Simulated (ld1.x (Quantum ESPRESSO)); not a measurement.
BLYP TM dataset for plutonium, scalar-relativistic all-electron reference.

plutonium, norm-conserving Troullier–Martins (Kleinman–Bylander form), made with ld1.x (Quantum ESPRESSO) 7.5 (BLYP, scalar-relativistic). Core [Xe] 4f14, reference 5d10 5f6 6s2 6p6 6d1 7s1 7p0. Waves: 6s (bound): rc 1.90 bohr; 6p (bound): rc 2.20 bohr; 5d (bound): rc 1.10 bohr; 5f (bound): rc 1.15 bohr. Local part: all-electron potential smoothed inside 1.00 bohr (lloc = -1). Core correction: Bessel-smoothed model core inside 0.90 bohr.

Occupied shells without a wave of their own: 6d, 7s. They enter only through the test configuration that unscreens the potential, and ld1.x also counts them in the model core charge.

All-electron outer shells of the reference configuration (BLYP, scalar-relativistic, ld1.x):

```json
{"shell": "5s", "level (eV)": "-336.87", "outermost node (bohr)": "0.36", "outermost maximum (bohr)": "0.61"}
{"shell": "5p", "level (eV)": "-222.40", "outermost node (bohr)": "0.39", "outermost maximum (bohr)": "0.67"}
{"shell": "5d", "level (eV)": "-105.34", "outermost node (bohr)": "0.41", "outermost maximum (bohr)": "0.76"}
{"shell": "6s", "level (eV)": "-48.37", "outermost node (bohr)": "0.75", "outermost maximum (bohr)": "1.29"}
{"shell": "6p", "level (eV)": "-21.74", "outermost node (bohr)": "0.85", "outermost maximum (bohr)": "1.56"}
{"shell": "7s", "level (eV)": "-3.64", "outermost node (bohr)": "1.70", "outermost maximum (bohr)": "3.47"}
{"shell": "5f", "level (eV)": "-1.35", "outermost node (bohr)": "0.42", "outermost maximum (bohr)": "0.99"}
{"shell": "6d", "level (eV)": "-1.03", "outermost node (bohr)": "1.03", "outermost maximum (bohr)": "2.54"}
{"shell": "7p", "level (eV)": "-0.89", "outermost node (bohr)": "2.20", "outermost maximum (bohr)": "5.44"}
```

Q: Does the generator finish with these settings?

A: No. ld1.x (Quantum ESPRESSO) 7.5 stopped with "run_pseudo: Errors in PS-KS equation": the pseudo-atom solver did not find the valence states with the expected number of nodes, which is the usual sign of a ghost state. Before that it printed "Warning: n=2, l=0 expected 1 nodes, found 2".

Time and hardware: the calculation behind this lasted 1.5 s of wall time on one thread (processor not recorded).
